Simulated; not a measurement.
Reactions of `[BH2][GeH2][SiH2][SiH3]`.

Program: an electronic-structure code. Geometries: PBE0-D4/def2-TZVP. ΔE: electronic, gas phase. CCSD(T)/CBS is the MP2 limit (def2-TZVPP, def2-QZVPP) plus CCSD(T) − MP2 in def2-TZVPP, frozen cores. This one scheme is used for every species, atoms too. DFT in def2-TZVPP. No spin–orbit coupling; open shells (•) take unrestricted orbitals. Spin–orbit coupling would lower the free atoms: a little for B, Si; clearly for Ge. def2 core potentials past Kr. Bonds to Br, Ge, Te are less sure, by a few kJ/mol each and by 10 to 20 or more in all where they break to atoms, as the def2 sets lack core-valence functions. Scalar relativity is left out up to krypton. One conformer a species, not always the lowest.

```json
{"reaction": "`[BH2][GeH2][SiH2][SiH3]` + `NC[TeH]` → `BNC[TeH]` + `[SiH3][SiH2][GeH3]`", "ωB97M-V (eV)": "-1.76", "PBE0-D4 (eV)": "-1.72", "HF/CBS(def2) (eV)": "-1.73", "CCSD/CBS(def2) (eV)": "-1.67", "CCSD(T)/CBS(def2) (eV)": "-1.69"}
{"reaction": "`[BH2][GeH2][SiH2][SiH3]` + `C#C[SiH2]O` → `BO[SiH2]C#C` + `[SiH3][SiH2][GeH3]`", "ωB97M-V (eV)": "-1.51", "PBE0-D4 (eV)": "-1.42", "HF/CBS(def2) (eV)": "-1.68", "CCSD/CBS(def2) (eV)": "-1.45", "CCSD(T)/CBS(def2) (eV)": "-1.44"}
{"reaction": "`[BH2][GeH2][SiH2][SiH3]` + `[SiH3][SiH2][SiH2][GeH2][SiH2][SiH3]` → `[SiH3][SiH2][GeH2][GeH2][SiH2][SiH3]` + `B[SiH2][SiH2][SiH3]`", "ωB97M-V (eV)": "-0.06", "PBE0-D4 (eV)": "-0.06", "HF/CBS(def2) (eV)": "-0.08", "CCSD/CBS(def2) (eV)": "-0.04", "CCSD(T)/CBS(def2) (eV)": "-0.04"}
{"reaction": "`[BH2][GeH2][SiH2][SiH3]` + HBr → `[BH2][GeH2][Br]` + `[SiH3][SiH3]`", "ωB97M-V (eV)": "-0.59", "PBE0-D4 (eV)": "-0.49", "HF/CBS(def2) (eV)": "-0.92", "CCSD/CBS(def2) (eV)": "-0.57", "CCSD(T)/CBS(def2) (eV)": "-0.52"}
{"reaction": "`[BH2][GeH2][SiH2][SiH3]` + PH₃ → `[BH2][GeH2][PH2]` + `[SiH3][SiH3]`", "ωB97M-V (eV)": "0.04", "PBE0-D4 (eV)": "0.07", "HF/CBS(def2) (eV)": "-0.07", "CCSD/CBS(def2) (eV)": "0.05", "CCSD(T)/CBS(def2) (eV)": "0.06"}
{"reaction": "`[BH2][GeH2][SiH2][SiH3]` + `[SiH3][SiH2][SiH2][SiH2][SiH2][SiH3]` → `[SiH3][SiH2][SiH2][GeH2][SiH2][SiH3]` + `B[SiH2][SiH2][SiH3]`", "ωB97M-V (eV)": "-0.08", "PBE0-D4 (eV)": "-0.06", "HF/CBS(def2) (eV)": "-0.06", "CCSD/CBS(def2) (eV)": "-0.05", "CCSD(T)/CBS(def2) (eV)": "-0.05"}
{"reaction": "`[BH2][GeH2][SiH2][SiH3]` → B• + Ge• + 9 H• + 2 Si•", "ωB97M-V (eV)": "38.60", "PBE0-D4 (eV)": "38.35", "HF/CBS(def2) (eV)": "29.81", "CCSD/CBS(def2) (eV)": "38.45", "CCSD(T)/CBS(def2) (eV)": "38.77"}
{"reaction": "`[BH2][GeH2][SiH2][SiH3]` + `FC[TeH]` → `[SiH3][SiH2]C[TeH]` + `[BH2][GeH2][F]`", "ωB97M-V (eV)": "-1.29", "PBE0-D4 (eV)": "-1.13", "HF/CBS(def2) (eV)": "-1.43", "CCSD/CBS(def2) (eV)": "-1.32", "CCSD(T)/CBS(def2) (eV)": "-1.31"}
{"reaction": "`[BH2][GeH2][SiH2][SiH3]` + H–F → `[F][GeH2][SiH2][SiH3]` + BH₃", "ωB97M-V (eV)": "-0.57", "PBE0-D4 (eV)": "-0.40", "HF/CBS(def2) (eV)": "-0.92", "CCSD/CBS(def2) (eV)": "-0.46", "CCSD(T)/CBS(def2) (eV)": "-0.42"}
{"reaction": "`[BH2][GeH2][SiH2][SiH3]` + H₂O → `[OH][GeH2][SiH2][SiH3]` + BH₃", "ωB97M-V (eV)": "-0.17", "PBE0-D4 (eV)": "-0.04", "HF/CBS(def2) (eV)": "-0.42", "CCSD/CBS(def2) (eV)": "-0.10", "CCSD(T)/CBS(def2) (eV)": "-0.08"}
```

Largest T1 diagnostic: 0.014, for `B[SiH2][SiH2][SiH3]`.

Wall-clock times of runs on species here (2 to 20 atoms): PBE0-D4/def2-TZVPP single point (23 runs), 0.15 to 4.8 s each on 2 to 6 threads, plus one NVIDIA H100 GPU for 3 of the runs; CCSD(T)/def2-QZVPP single point (5 runs), 0.75 to 10 s each on 2 threads; wB97M-V/def2-TZVPP single point (23 runs), 0.55 to 17 s each on 2 to 6 threads, plus one NVIDIA H100 GPU for 3 of the runs; MP2/def2-QZVPP single point (18 runs), 5.5 to 35 s each on 2 to 6 threads, plus one NVIDIA H100 GPU for 3 of the runs; CCSD(T)/def2-TZVPP single point (23 runs), 0.25 s to 4.6 min each on 2 to 6 threads, plus one NVIDIA H100 GPU for 3 of the runs; PBE0-D4/def2-TZVP vibrational analysis (16 runs), 0.8 s to 3.4 min each on 2 to 4 threads. They ran on various AMD EPYC, Arm Neoverse and Intel Xeon processors (where recorded). Some hosts and some GPUs were shared with other jobs. The program was a development build.
